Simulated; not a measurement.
Results of a calculation; reference values are marked as such.
All-electron atom: Pm+ in [Xe] 4f5 6s0.75 7s0.25 (fractional occupations, a model configuration). Level of theory: Dirac Kohn-Sham, PBE, spin-unpolarised, spherical densities, finite nucleus; open shells are shared between the two j in proportion to 2j + 1; Fermi nuclear charge, rms radius 4.962 fm (a radial shooting solver on a logarithmic mesh with Libxc functionals).

Normalised radial functions P(r) = r R(r) (large component), r in bohr:

r	5p1/2	4f5/2	6p1/2
0.001349	0.0034	0.0000	0.0010
0.001873	0.0050	0.0000	0.0015
0.002621	0.0078	0.0000	0.0024
0.003638	0.0121	0.0000	0.0037
0.00505	0.0191	0.0000	0.0059
0.007011	0.0304	0.0000	0.0093
0.009811	0.0485	0.0000	0.0149
0.01362	0.0753	0.0001	0.0231
0.01891	0.1127	0.0002	0.0346
0.02646	0.1593	0.0008	0.0489
0.03673	0.2007	0.0024	0.0616
0.05098	0.2100	0.0072	0.0645
0.07134	0.1437	0.0208	0.0440
0.09904	-0.0193	0.0544	-0.0061
0.1375	-0.2247	0.1286	-0.0692
0.1908	-0.3043	0.2695	-0.0931
0.2671	-0.0840	0.4942	-0.0244
0.3707	0.3136	0.7520	0.0976
0.5146	0.4494	0.9474	0.1345
0.7202	0.0230	0.9729	-0.0053
0.9997	-0.6117	0.8261	-0.1942
1.388	-0.9079	0.5996	-0.2254
1.942	-0.7102	0.3703	-0.0161
2.696	-0.3386	0.1978	0.2942
3.742	-0.0957	0.0889	0.4999
5.195	-0.0141	0.0312	0.4698
7.27	-0.0008	0.0071	0.2638
10.09	0.0000	0.0010	0.0867
14.01	0.0000	0.0001	0.0128
19.6	0.0000	0.0000	0.0006
27.21	0.0000	0.0000	0.0000

5p1/2: eigenvalue -31.820 eV, 3 radial nodes at r = 0.0960, 0.287, 0.729 bohr, <r> = 1.63 bohr, 90 % of the charge inside 2.38 bohr. 4f5/2: eigenvalue -9.213 eV, 0 radial nodes, <r> = 1.04 bohr, 90 % of the charge inside 1.84 bohr. 6p1/2 (empty): eigenvalue -5.893 eV, 4 radial nodes at r = 0.0958, 0.286, 0.714, 1.98 bohr, <r> = 4.87 bohr, 90 % of the charge inside 7.14 bohr.

Time and hardware: the run behind this took 0.25 s of wall time on one thread (processor not recorded).
